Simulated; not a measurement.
Values are calculated unless marked as measured or tabulated.
As4+, configuration [Ar] 3d10 4s1. Code: a radial shooting solver on a logarithmic mesh with Libxc functionals. Model: scalar-relativistic Kohn-Sham, B86b exchange with PBE correlation, spin-unpolarised, spherical densities, finite nucleus; Fermi nuclear charge, rms radius 4.0968 fm.

Normalised radial functions P(r) = r R(r), r in bohr:

r             2p       3s      3d
0.00719   0.0517   0.2742  0.0002
0.008237  0.0662   0.3013  0.0003
0.009513  0.0857   0.3306  0.0004
0.0109    0.1092   0.3583  0.0006
0.01259   0.1406   0.3866  0.0010
0.01454   0.1805   0.4122  0.0014
0.01665   0.2275   0.4324  0.0021
0.01923   0.2894   0.4473  0.0031
0.02204   0.3612   0.4527  0.0045
0.02545   0.4537   0.4463  0.0067
0.02939   0.5655   0.4240  0.0099
0.03367   0.6904   0.3850  0.0142
0.03889   0.8442   0.3216  0.0207
0.04455   1.0098   0.2388  0.0293
0.05145   1.2046   0.1257  0.0420
0.05942   1.4147  -0.0122  0.0596
0.06808   1.6201  -0.1608  0.0822
0.07862   1.8340  -0.3294  0.1142
0.09007   2.0191  -0.4871  0.1540
0.104     2.1798  -0.6350  0.2081
0.1201    2.2849  -0.7415  0.2767
0.1376    2.3165  -0.7826  0.3559
0.159     2.2654  -0.7425  0.4554
0.1836    2.1224  -0.6020  0.5698
0.2103    1.9088  -0.3750  0.6882
0.2429    1.6176  -0.0482  0.8189
0.2783    1.3074   0.3139  0.9395
0.3214    0.9756   0.7086  1.0545
0.3712    0.6734   1.0606  1.1450
0.4252    0.4377   1.3059  1.1978
0.4911    0.2517   1.4379  1.2110
0.5626    0.1347   1.4312  1.1806
0.6498    0.0614   1.3003  1.1052
0.7504    0.0243   1.0802  0.9930
0.8597    0.0087   0.8349  0.8628
0.9929    0.0025   0.5803  0.7110
1.138     0.0006   0.3754  0.5657
1.314     0.0001   0.2129  0.4205
1.517     0.0000   0.1069  0.2931
1.738     0.0000   0.0491  0.1947
2.007     0.0000   0.0185  0.1159
2.3       0.0000   0.0063  0.0647
2.656     0.0000   0.0016  0.0311
3.068     0.0000   0.0003  0.0131
3.514     0.0000   0.0001  0.0049
4.059     0.0000   0.0000  0.0015
4.65      0.0000   0.0000  0.0004
5.37      0.0000   0.0000  0.0001
6.202     0.0000   0.0000  0.0000
7.106     0.0000   0.0000  0.0000
8.206     0.0000   0.0000  0.0000
9.402     0.0000   0.0000  0.0000
10.86     0.0000   0.0000  0.0000

2p: eigenvalue -1354.6 eV, 0 radial nodes, <r> = 0.177 bohr, 90 % of the charge inside 0.289 bohr. 3s: eigenvalue -240.67 eV, 2 radial nodes at r = 0.0587, 0.248 bohr, <r> = 0.598 bohr, 90 % of the charge inside 0.892 bohr. 3d: eigenvalue -90.648 eV, 0 radial nodes, <r> = 0.667 bohr, 90 % of the charge inside 1.11 bohr.

The calculation behind this took 0.1 s (wall time) on one thread (processor not recorded).
